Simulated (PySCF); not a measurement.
## A survey of 29Si NMR shifts

Method: structure optimised with GFN2-xTB, σ from GIAO-PBE0/pcSseg-1, in PySCF 2.14 (non-relativistic, no solvent model, one computed conformer, averaged over atoms made equivalent by symmetry, fast rotation or ring inversion).

Shieldings were converted by a linear fit to measured shifts: 29Si (scatter 8.9 ppm rms, 25.8 ppm with the 6 outliers that the fit left out vs TMS, solution or neat liquid). Occasional misses reach two or three times the rms, and more in compound classes unlike the fitted ones.

Q: Give the 29Si shifts of `C=CC[Si@@H]1[SiH2][Si@@H](F)[Si@@H]1C`, `CS[Si@@H]1[C@H](C=O)[C@H]1O[SiH3]`, `CS[Si@@H]1[C@H](C=O)[C@@H]1O[SiH3]`, `F[Si@@H]1CC[C@@H]1C1[SiH2][SiH2][SiH2]1`, `C/C=C/[Si@@H]1C[SiH2][SiH2][Si@@H]1F`.

A: 
```json
{"compound": "[CH2:1]=[CH:2][CH2:3][Si@@H:4]1[SiH2:5][Si@@H:6]([F:7])[Si@@H:8]1[CH3:9]", "environment": "Si6: silicon bonded to F, 2 Si, H, in a 4-membered ring", "δ (ppm)": "45.5"}
{"compound": "[CH2:1]=[CH:2][CH2:3][Si@@H:4]1[SiH2:5][Si@@H:6]([F:7])[Si@@H:8]1[CH3:9]", "environment": "Si8: silicon bonded to C, 2 Si, H, in a 4-membered ring", "δ (ppm)": "-35.3"}
{"compound": "[CH2:1]=[CH:2][CH2:3][Si@@H:4]1[SiH2:5][Si@@H:6]([F:7])[Si@@H:8]1[CH3:9]", "environment": "Si4: silicon bonded to C, 2 Si, H, in a 4-membered ring", "δ (ppm)": "-53.1"}
{"compound": "[CH2:1]=[CH:2][CH2:3][Si@@H:4]1[SiH2:5][Si@@H:6]([F:7])[Si@@H:8]1[CH3:9]", "environment": "Si5: silicon bonded to 2 Si, 2 H, in a 4-membered ring", "δ (ppm)": "-80.9"}
{"compound": "[CH3:1][S:2][Si@@H:3]1[C@H:4]([CH:5]=[O:6])[C@H:7]1[O:8][SiH3:9]", "environment": "Si9: silicon bonded to O, 3 H", "δ (ppm)": "-38.1"}
{"compound": "[CH3:1][S:2][Si@@H:3]1[C@H:4]([CH:5]=[O:6])[C@H:7]1[O:8][SiH3:9]", "environment": "Si3: silicon bonded to 2 C, S, H, in a 3-membered ring", "δ (ppm)": "-73.9"}
{"compound": "[CH3:1][S:2][Si@@H:3]1[C@H:4]([CH:5]=[O:6])[C@@H:7]1[O:8][SiH3:9]", "environment": "Si9: silicon bonded to O, 3 H", "δ (ppm)": "-36.1"}
{"compound": "[CH3:1][S:2][Si@@H:3]1[C@H:4]([CH:5]=[O:6])[C@@H:7]1[O:8][SiH3:9]", "environment": "Si3: silicon bonded to 2 C, S, H, in a 3-membered ring", "δ (ppm)": "-55.3"}
{"compound": "[F:1][Si@@H:2]1[CH2:3][CH2:4][C@@H:5]1[CH:6]1[SiH2:7][SiH2:8][SiH2:9]1", "environment": "Si2: silicon bonded to 2 C, F, H, in a 4-membered ring", "δ (ppm)": "20.3"}
{"compound": "[F:1][Si@@H:2]1[CH2:3][CH2:4][C@@H:5]1[CH:6]1[SiH2:7][SiH2:8][SiH2:9]1", "environment": "Si9: silicon bonded to C, Si, 2 H, in a 4-membered ring", "δ (ppm)": "-48.2"}
{"compound": "[F:1][Si@@H:2]1[CH2:3][CH2:4][C@@H:5]1[CH:6]1[SiH2:7][SiH2:8][SiH2:9]1", "environment": "Si7: silicon bonded to C, Si, 2 H, in a 4-membered ring", "δ (ppm)": "-53.3"}
{"compound": "[F:1][Si@@H:2]1[CH2:3][CH2:4][C@@H:5]1[CH:6]1[SiH2:7][SiH2:8][SiH2:9]1", "environment": "Si8: silicon bonded to 2 Si, 2 H, in a 4-membered ring", "δ (ppm)": "-85.2"}
{"compound": "[CH3:1]/[CH:2]=[CH:3]/[Si@@H:4]1[CH2:5][SiH2:6][SiH2:7][Si@@H:8]1[F:9]", "environment": "Si8: silicon bonded to F, 2 Si, H, in a 5-membered ring", "δ (ppm)": "22.4"}
{"compound": "[CH3:1]/[CH:2]=[CH:3]/[Si@@H:4]1[CH2:5][SiH2:6][SiH2:7][Si@@H:8]1[F:9]", "environment": "Si4: silicon bonded to 2 C, Si, H, in a 5-membered ring", "δ (ppm)": "-41.9"}
{"compound": "[CH3:1]/[CH:2]=[CH:3]/[Si@@H:4]1[CH2:5][SiH2:6][SiH2:7][Si@@H:8]1[F:9]", "environment": "Si6: silicon bonded to C, Si, 2 H, in a 5-membered ring", "δ (ppm)": "-66.2"}
{"compound": "[CH3:1]/[CH:2]=[CH:3]/[Si@@H:4]1[CH2:5][SiH2:6][SiH2:7][Si@@H:8]1[F:9]", "environment": "Si7: silicon bonded to 2 Si, 2 H, in a 5-membered ring", "δ (ppm)": "-116.9"}
```

Q: Order these by 29Si shift, lowest first.
A. CC#CCS[Si@@H](Cl)CC
B. C/C(=C(\[SiH3])CCl)C(Cl)Cl
C. CC1=CO[SiH2]O1
D. ClC[C@@H](Cl)[C@H](Cl)[C@H]1C[SiH2]1
E. C[C@H]([SiH3])C#N

A: D (-120.7 ppm, silicon bonded to 2 C, 2 H, in a 3-membered ring), B (-65.1 ppm, silicon bonded to C, 3 H), E (-54.7 ppm, silicon bonded to C, 3 H), C (-9.3 ppm, silicon bonded to 2 O, 2 H, in a 5-membered ring), A (9.4 ppm, silicon bonded to C, Cl, S, H).

Timing: 10 timed runs behind this (PBE0/pcSseg-1 NMR shielding; inputs of 12 to 22 atoms) needed 15 s to 1.9 min of wall time each (median 99 s), on one thread of various Arm Neoverse and Intel Xeon processors. The hosts were shared, so the times are rough.
